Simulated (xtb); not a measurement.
The aim was a calculation of H$_{3}$B$_{3}$Cl$_{3}$N$_{3}$ (SMILES ClB1NB(Cl)NB(Cl)N1), singlet, at a GFN2-xTB geometry, atoms displaced at random by about 0.06 Å a coordinate with GFN2-xTB in xtb.

xtb was given this input:
```
$ xtb mol.xyz --gfn 2 --chrg 0 --uhf 0 --opt --iterations 3 --json

# file mol.xyz
12

Cl    -1.64538645    -2.59160665    -0.81788492
B     -0.83611453    -1.18003445    -0.32267697
N     -1.38156906     0.10674005    -0.09914706
B     -0.60835454     1.25052634     0.22498759
Cl    -1.54572958     2.70237305     0.46539852
N      0.79325566     1.19512553     0.31942479
B      1.45588995    -0.16717348     0.06061227
Cl     3.19474548    -0.20106218     0.34238855
N      0.55826893    -1.21562890    -0.17932525
H     -2.43358101     0.06430295    -0.34245415
H      1.19192340     1.97349037     0.66001355
H      1.10192341    -2.08716384    -0.35476167
```

The log (banner, timings and long lists left out):

```
          :  Broyden damping             0.4000000          :
          :  net charge                          0          :
          :  unpaired electrons                  0          :
          ...................................................

 iter      E             dE          RMSdq      gap      omega  full diag
   1    -27.8545287 -0.278545E+02  0.924E+00    6.16       0.0  T
   2    -28.0717192 -0.217190E+00  0.595E+00    4.33       1.0  T
   3    -28.0726650 -0.945888E-03  0.266E+00    5.34       1.0  T

   *** convergence criteria cannot be satisfied within 3 iterations ***

         #    Occupation            Energy/Eh            Energy/eV
      -------------------------------------------------------------
         1        2.0000           -1.0569792             -28.7619
       ...           ...                  ...                  ...
        18        2.0000           -0.4609704             -12.5436
        19        2.0000           -0.4376446             -11.9089
        20        2.0000           -0.4361191             -11.8674
        21        2.0000           -0.4336151             -11.7993
        22        2.0000           -0.4317728             -11.7491
ERROR STOP

Error termination. Backtrace:
        23        2.0000           -0.4286035             -11.6629
        24        2.0000           -0.4240381             -11.5387 (HOMO)
        25                         -0.2277370              -6.1970 (LUMO)
        26                         -0.2107242              -5.7341
        27                         -0.1301904              -3.5427
        28                         -0.0605479              -1.6476
        29                         -0.0441370              -1.2010
       ...                                ...                  ...
        54                          0.5845614              15.9067
      -------------------------------------------------------------
                  HL-Gap            0.1963012 Eh            5.3416 eV
             Fermi-level           -0.3258875 Eh           -8.8679 eV

########################################################################
[ERROR] Program stopped due to fatal error
-3- Single point calculation terminated
-2- xtb_calculator_singlepoint: Electronic structure method terminated
-1- scf: Self consistent charge iterator did not converge
########################################################################

abnormal termination of xtb
```

Find the mistake and give the fix.

--iterations 3 is too few SCF cycles. The run doesn't converge: `-1- scf: Self consistent charge iterator did not converge`. Mend: leave the default.
```diff
-$ xtb mol.xyz --gfn 2 --chrg 0 --uhf 0 --opt --iterations 3 --json
+$ xtb mol.xyz --gfn 2 --chrg 0 --uhf 0 --opt --json
```
The mended run converges to -27.95995 Eh.
